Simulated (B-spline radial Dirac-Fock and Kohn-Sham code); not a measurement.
X-ray lines that fill the 2s vacancy in Sg³⁺

System: seaborgium as Sg³⁺, [Rn] 5f14 6d3 (predicted ground configuration).

Level of theory: one-electron (LDA, Dirac) transition rates at Dirac-Fock energies; an atomic code on a B-spline grid.

| line | multipole | energy (eV) | width (meV) | share (%) |
| --- | --- | --- | --- | --- |
| L1-L3 | E1 | 8901.4 | 653 | 12.5 |
| Lβ4 | E1 | 24566.9 | 1950 | 37.2 |
| Lβ3 | E1 | 26458.9 | 1040 | 19.8 |
| L1-M4 | E2 | 27183.0 | 121 | 2.32 |
| L1-M5 | E2 | 27524.7 | 178 | 3.40 |
| Lγ2 | E1 | 30599.1 | 545 | 10.4 |
| Lγ3 | E1 | 31129.9 | 369 | 7.05 |
| L1-N4 | E2 | 31479.4 | 23.2 | 0.444 |
| L1-N5 | E2 | 31570.0 | 37.5 | 0.717 |
| L1-N6 | E3 | 32031.0 | 0.642 | 0.0123 |
| L1-N7 | E3 | 32056.3 | 0.765 | 0.0146 |
| L1-O2 | E1 | 32314.7 | 152 | 2.90 |
| Lγ4 | E1 | 32456.8 | 106 | 2.03 |
| L1-O4 | E2 | 32600.7 | 5.08 | 0.0971 |
| L1-O5 | E2 | 32621.8 | 8.32 | 0.159 |
| L1-P2 | E1 | 32758.5 | 29.4 | 0.563 |
| L1-P3 | E1 | 32785.2 | 18.5 | 0.354 |

The listed lines hold 100.0 % of the radiative rate. The radiative width is 5.23 eV in the length form and 5.29 eV in the velocity form; the two differ because the transition energies are not eigenvalue differences of the potential that gave the orbitals.

Values without a named source are computed, but for edge energies of neutral atoms, which are taken from tables.
